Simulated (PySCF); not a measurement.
Field gradients from PBE0/pcSseg-1 densities (PySCF, non-relativistic) at GFN2-xTB geometries, isolated species, one conformer each; χzz is the principal value of largest magnitude, with Q(14N) = 0.02044 b. GFN2-xTB bond lengths can be off by several hundredths of an ångström, more for odd bonds, and the gradients follow them. With a basis this small, the couplings can be 20 % off.

Problem. These 14N couplings (χzz in MHz, η) are listed in rising order: (-5.278, 0.34); (-4.936, 0.14); (-4.648, 0.03); (-4.222, 0.09). Assign them to: the nitrile nitrogen of `C/C(C#N)=C\[Si@@H](O)C(C)C`; the imine nitrogen of `C=CCN=C1CCCC1`; the nitrogen bound to a carbonyl carbon of `CCC[C@@H]1C[Si@H](C(N)=O)O1`; the imine nitrogen of `CC[C@@]1(/C=N/C)CO[SiH2]O1`.

Solution. -5.278 MHz, η 0.34: the imine nitrogen of `CC[C@@]1(/C=N/C)CO[SiH2]O1`; -4.936 MHz, η 0.14: the imine nitrogen of `C=CCN=C1CCCC1`; -4.648 MHz, η 0.03: the nitrile nitrogen of `C/C(C#N)=C\[Si@@H](O)C(C)C`; -4.222 MHz, η 0.09: the nitrogen bound to a carbonyl carbon of `CCC[C@@H]1C[Si@H](C(N)=O)O1`.

All sites together:

```
nucleus                                                                    site  Vzz (au)     η  χzz (MHz)
    14N                      the nitrile nitrogen of C/C(C#N)=C\[Si@@H](O)C(C)C    -0.968  0.03     -4.648
    14N                                     the imine nitrogen of C=CCN=C1CCCC1    -1.028  0.14     -4.936
    14N  the nitrogen bound to a carbonyl carbon of CCC[C@@H]1C[Si@H](C(N)=O)O1    -0.879  0.09     -4.222
    14N                        the imine nitrogen of CC[C@@]1(/C=N/C)CO[SiH2]O1    -1.099  0.34     -5.278
```

Time and hardware: 4 timed runs behind this (PBE0/pcSseg-1 NMR shielding; inputs of 22 to 23 atoms) took 42 s to 3.8 min of wall time each, on one thread of Arm Neoverse V1 or Intel Xeon at 2.5 GHz. The hosts were shared, so the times are rough.
